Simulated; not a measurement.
Born–Oppenheimer molecular dynamics of CH5BNO (9 atoms, charge 1, multiplicity 1). It starts at the highest image of a converged band. Of that band: Neighbouring images differ by up to 1.4 eV, so the band resolves the path poorly. A vibrational analysis at the climbing image gives one clearly imaginary mode, 1778i cm⁻¹: a first-order saddle point.

Theory: RKS r2SCAN/6-31G.

- ensemble: NVE (velocity Verlet)
- time step: 0.5 fs
- steps asked: 200
- starting velocities drawn for: 300 K
- seed: 6857

First frame:

```xyz
9
Properties=species:S:1:pos:R:3
B -0.066 1.050 -0.961
N 0.627 -0.226 -0.632
C 0.448 -1.017 0.406
O -0.540 -0.666 1.407
H 0.256 1.590 -1.959
H -0.894 1.445 -0.208
H 1.345 -0.571 -1.274
H 0.027 -1.661 1.627
H -1.204 0.055 1.593
```

**Question.** What does the run give?

**Answer.** All steps were run.

```
steps done                                               : 200
time covered                                             : 100 fs
mean temperature over the second half                    : 2299 K
spread of the potential energy over the second half      : 102.9 meV per atom
mean potential energy of the second half above the start : -201.5 meV per atom
```

The conserved energy wandered by up to 5.3 meV per atom (net -0.5 meV per atom), which is poor conservation. The kinetic energy rose, since the run started high on the potential surface and went downhill. A run of 0.1 ps of so small a system gives no equilibrium averages. The orbitals stay closed-shell, which can raise the energy where a bond breaks towards radicals; this wasn't checked here. Limits of this set-up: no polarisation functions.

**Question.** What happens to the structure?

**Answer.** Between its relaxed ends the band would form O4–H8 and break C3–H8. These pairs go: O4–H8 1.17 → 2.25 Å, C3–H8 1.44 → 1.17 Å. In the last frame they stand as before the step (other bonds may differ from the relaxed reactants and products). These pairs come and go: their bonding changes 14 times, last at 84 of 100 fs, so the outcome isn't settled. It ends as one piece, CH5BNO (total charge +1). Pairs count as bonded within 1.25 times the sum of covalent radii (0.12 Å more for H–H). This is one draw of velocities; another would differ in detail.

**Question.** How do temperature and energy run in time?

**Answer.** 
```json
{"time (fs)": "0", "T (K)": "300", "potential energy less start (eV)": "0.000", "conserved less start (meV/atom)": "0.00"}
{"time (fs)": "3", "T (K)": "235", "potential energy less start (eV)": "0.060", "conserved less start (meV/atom)": "0.15"}
{"time (fs)": "6", "T (K)": "624", "potential energy less start (eV)": "-0.290", "conserved less start (meV/atom)": "0.35"}
{"time (fs)": "9", "T (K)": "2693", "potential energy less start (eV)": "-2.167", "conserved less start (meV/atom)": "-0.15"}
{"time (fs)": "12", "T (K)": "4183", "potential energy less start (eV)": "-3.525", "conserved less start (meV/atom)": "-1.25"}
{"time (fs)": "15", "T (K)": "1994", "potential energy less start (eV)": "-1.532", "conserved less start (meV/atom)": "0.08"}
{"time (fs)": "18", "T (K)": "997", "potential energy less start (eV)": "-0.629", "conserved less start (meV/atom)": "0.22"}
{"time (fs)": "21", "T (K)": "2113", "potential energy less start (eV)": "-1.653", "conserved less start (meV/atom)": "-1.45"}
{"time (fs)": "24", "T (K)": "3527", "potential energy less start (eV)": "-2.948", "conserved less start (meV/atom)": "-3.11"}
{"time (fs)": "27", "T (K)": "1791", "potential energy less start (eV)": "-1.346", "conserved less start (meV/atom)": "0.35"}
{"time (fs)": "30", "T (K)": "1564", "potential energy less start (eV)": "-1.144", "conserved less start (meV/atom)": "-0.01"}
{"time (fs)": "33", "T (K)": "2573", "potential energy less start (eV)": "-2.061", "conserved less start (meV/atom)": "-0.39"}
{"time (fs)": "36", "T (K)": "1034", "potential energy less start (eV)": "-0.630", "conserved less start (meV/atom)": "3.78"}
{"time (fs)": "39", "T (K)": "2975", "potential energy less start (eV)": "-2.427", "conserved less start (meV/atom)": "-0.74"}
{"time (fs)": "42", "T (K)": "1413", "potential energy less start (eV)": "-1.006", "conserved less start (meV/atom)": "0.10"}
{"time (fs)": "45", "T (K)": "1413", "potential energy less start (eV)": "-1.004", "conserved less start (meV/atom)": "0.30"}
{"time (fs)": "48", "T (K)": "3136", "potential energy less start (eV)": "-2.596", "conserved less start (meV/atom)": "-3.35"}
{"time (fs)": "51", "T (K)": "3290", "potential energy less start (eV)": "-2.753", "conserved less start (meV/atom)": "-5.29"}
{"time (fs)": "54", "T (K)": "2408", "potential energy less start (eV)": "-1.908", "conserved less start (meV/atom)": "-0.10"}
{"time (fs)": "57", "T (K)": "925", "potential energy less start (eV)": "-0.562", "conserved less start (meV/atom)": "0.40"}
{"time (fs)": "60", "T (K)": "2719", "potential energy less start (eV)": "-2.198", "conserved less start (meV/atom)": "-1.04"}
{"time (fs)": "63", "T (K)": "1965", "potential energy less start (eV)": "-1.491", "conserved less start (meV/atom)": "1.75"}
{"time (fs)": "66", "T (K)": "2977", "potential energy less start (eV)": "-2.425", "conserved less start (meV/atom)": "-0.34"}
{"time (fs)": "69", "T (K)": "1302", "potential energy less start (eV)": "-0.904", "conserved less start (meV/atom)": "0.37"}
{"time (fs)": "72", "T (K)": "2416", "potential energy less start (eV)": "-1.919", "conserved less start (meV/atom)": "-0.46"}
{"time (fs)": "75", "T (K)": "1488", "potential energy less start (eV)": "-1.069", "conserved less start (meV/atom)": "0.63"}
{"time (fs)": "78", "T (K)": "1542", "potential energy less start (eV)": "-1.129", "conserved less start (meV/atom)": "-0.65"}
{"time (fs)": "81", "T (K)": "2087", "potential energy less start (eV)": "-1.618", "conserved less start (meV/atom)": "-0.07"}
{"time (fs)": "84", "T (K)": "3821", "potential energy less start (eV)": "-3.193", "conserved less start (meV/atom)": "-0.85"}
{"time (fs)": "87", "T (K)": "2581", "potential energy less start (eV)": "-2.068", "conserved less start (meV/atom)": "-0.51"}
{"time (fs)": "90", "T (K)": "614", "potential energy less start (eV)": "-0.283", "conserved less start (meV/atom)": "0.12"}
{"time (fs)": "93", "T (K)": "1393", "potential energy less start (eV)": "-0.988", "conserved less start (meV/atom)": "0.14"}
{"time (fs)": "96", "T (K)": "3669", "potential energy less start (eV)": "-3.056", "conserved less start (meV/atom)": "-0.82"}
{"time (fs)": "99", "T (K)": "3537", "potential energy less start (eV)": "-2.936", "conserved less start (meV/atom)": "-0.83"}
```

Run time: 3.5 min on 1 thread of AMD EPYC 9R45 96-Core Processor (Zen 5), on a shared host, peak memory 0.13 GiB.
